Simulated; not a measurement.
Reactions of CH₆B₂O, SMILES `BCBO`.

Isolated molecules relaxed with PBE0-D4/def2-TZVP; ΔE leaves out vibrations. CBS: MP2 limit from def2 TZ/QZ plus the TZ coupled-cluster correction, frozen cores. This one scheme is used for every species. DFT in def2-TZVPP. B3LYP here is the variant with VWN-RPA as its local correlation; programs differ in this. Elements past krypton have def2 core potentials. For Ga, Ge, In, W outer-core shells are correlated without core-valence functions, which leaves a few kJ/mol of doubt a bond. Scalar relativity is left out up to krypton. Each species was taken in one conformer, which may not be the lowest. Close contacts that the SMILES don't draw, and that count in the energies: Ga···O 2.21 Å in `OB[NH][GaH2]`.

```json
{"reaction": "`BCBO` + `[O]=[W]([F])([F])=[S]` → `BCBF` + `[O]=[W]([OH])([F])=[S]`", "CCSD(T)/CBS(def2) (kJ/mol)": "?"}
{"reaction": "`BCBO` + `[GaH3]` → `[BH2][GaH2]` + `CBO`", "CCSD(T)/CBS(def2) (kJ/mol)": "22"}
{"reaction": "`BCBO` + `OC(O)O` → `BOC(O)O` + `CBO`", "CCSD(T)/CBS(def2) (kJ/mol)": "-125"}
{"reaction": "`BCBO` + `[SiH3]N[SiH3]` → `OBN([SiH3])[SiH3]` + `BC`", "CCSD(T)/CBS(def2) (kJ/mol)": "?"}
{"reaction": "`BCBO` + H₂ → `CBO` + BH₃", "CCSD(T)/CBS(def2) (kJ/mol)": "0"}
{"reaction": "`BCBO` + `O=C(O[SiH3])[SiH2]F` → `BCB[SiH2]F` + `O=C(O)O[SiH3]`", "CCSD(T)/CBS(def2) (kJ/mol)": "150"}
{"reaction": "`BCBO` + `C[N](C)[In]([NH2])[Cl]` → `BCBN` + `C[N](C)[In]([OH])[Cl]`", "CCSD(T)/CBS(def2) (kJ/mol)": "?"}
{"reaction": "`BCBO` + `B[NH][GaH2]` → `OB[NH][GaH2]` + `BCB`", "CCSD(T)/CBS(def2) (kJ/mol)": "33"}
{"reaction": "`BCBO` + `[NH2][GaH2]` → `OB[NH][GaH2]` + `BC`", "CCSD(T)/CBS(def2) (kJ/mol)": "-82"}
{"reaction": "`BCBO` + `[NH2][GeH3]` → `BC[NH][GeH3]` + `BO`", "CCSD(T)/CBS(def2) (kJ/mol)": "113"}
```

Q: Fill in the missing values. (Best estimate.)

A: The calculation gave: `BCBO` + `[O]=[W]([F])([F])=[S]` → `BCBF` + `[O]=[W]([OH])([F])=[S]`: +4.2 kJ/mol; `BCBO` + `[SiH3]N[SiH3]` → `OBN([SiH3])[SiH3]` + `BC`: -95.4 kJ/mol; `BCBO` + `C[N](C)[In]([NH2])[Cl]` → `BCBN` + `C[N](C)[In]([OH])[Cl]`: -15.4 kJ/mol.

Largest T1 diagnostic: 0.023, for `[O]=[W]([OH])([F])=[S]`.

Wall-clock times of runs on species here (2 to 14 atoms): PBE0-D4/def2-TZVPP single point (27 runs), 0.05 to 4.3 s each on 2 to 4 threads, plus one NVIDIA H100 GPU for 2 of the runs; PBE0-D4/def2-TZVP relaxation (27 runs), 0.15 to 85 s each on 2 to 4 threads, plus one NVIDIA H100 GPU for 2 of the runs; CCSD(T)/def2-TZVPP single point (27 runs), 0.1 s to 4.4 min each on 2 to 4 threads, plus one NVIDIA H100 GPU for 3 of the runs; PBE0-D4/def2-TZVP vibrational analysis (22 runs), 0.15 s to 2.8 min each on 2 to 4 threads. They ran on various AMD EPYC, Arm Neoverse and Intel Xeon processors (where recorded). Some hosts and some GPUs were shared with other jobs. The program was a development build.
